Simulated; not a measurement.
Two isomers of CH8FNSi2: A = `FCN[SiH2][SiH3]`, B = `F[SiH2]NC[SiH3]`.

Isolated molecules relaxed with PBE0-D4/def2-TZVP; ΔE leaves out vibrations. CCSD(T)/CBS adds triple-zeta CCSD(T) − MP2 to the extrapolated MP2 energy (def2 sets, frozen cores). DFT in def2-TZVPP. B3LYP here is the variant with VWN-RPA as its local correlation; programs differ in this. One conformer a species, not always the lowest.

Question: Which is lower in electronic energy at CCSD(T)/CBS, and by how much? (Best estimate.)

Answer: Computed: B, by 45.3 kcal/mol.

Question: Give E(B) − E(A) in kcal/mol with MP2/def2-TZVPP, B3LYP-D4, HF/def2-TZVPP, CCSD/def2-TZVPP, ωB97M-V, PBE0-D4, PBE-D4. (An estimate is asked.)

Answer: the program gave: MP2/def2-TZVPP -47.4, B3LYP-D4 -42.4, HF/def2-TZVPP -44.6, CCSD/def2-TZVPP -44.4, ωB97M-V -44.6, PBE0-D4 -40.0, PBE-D4 -37.8. None reverses the order clearly.

Largest T1 diagnostic: 0.012.

From PBE to PBE0 (25 % exact exchange), in def2-TZVPP and without D4, E(B) − E(A) moves by −2.2 kcal/mol.

Wall times of runs on species here (13 atoms): PBE-D4/def2-TZVPP single point (2 runs), 1.6 to 3.7 s each; CCSD(T)/def2-TZVPP single point (2 runs), 86 s to 5.8 min each. They ran on 4 threads of Arm Neoverse V1 or Intel Xeon 6975P-C. The hosts were shared with other jobs. The program was a development build.
